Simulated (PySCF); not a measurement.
These 2 structures share the formula C6H10Se. Level of theory: PBE0-D3(BJ)/def2-SVP geometry optimisation, gas phase (PySCF). One conformer each; no zero-point energy, no entropy. No frequencies were run at this level. Point groups hold within 0.08 Å.

Question: Rank from lowest to highest electronic energy at this level (kJ/mol).
A. `[CH:1]#[C:2][C@@H:3]([CH2:4][CH3:5])[CH2:6][SeH:7]` with C2–C3–C4–C5 -61°, C2–C3–C6–Se7 61°, C3–C6–Se7–H 71°
B. `[CH2:1]=[C:2]([Se:3][CH3:4])[CH:5]1[CH2:6][CH2:7]1` with C1–C2–Se3–C4 -6°, C1–C2–C5–C6 -148°

Answer: B (0.0), A (57.2).

As drawn, the lower has a three-membered ring and a C=C bond outside aromatic rings, which the higher lacks; the higher has a C≡C bond, which the lower lacks.

```csv
SMILES,E (Eh),E rel (kJ/mol),dipole (D),point group,"A, B, C (MHz)"
C=C([Se]C)C1CC1,-2635.13884,0.0,0.62,near Cs,"3287, 1309, 1019"
C#C[C@@H](CC)C[SeH],-2635.11704,57.2,1.72,C1,"3298, 795.5, 673.4"
```

Cost: of two timed runs behind this (PBE0-D3(BJ)/def2-SVP geometry optimisation; inputs of 17 atoms), the shorter took 70 s of wall time and the longer 83 s, on one thread of Arm Neoverse V2 (where recorded). Some hosts were shared with other jobs.
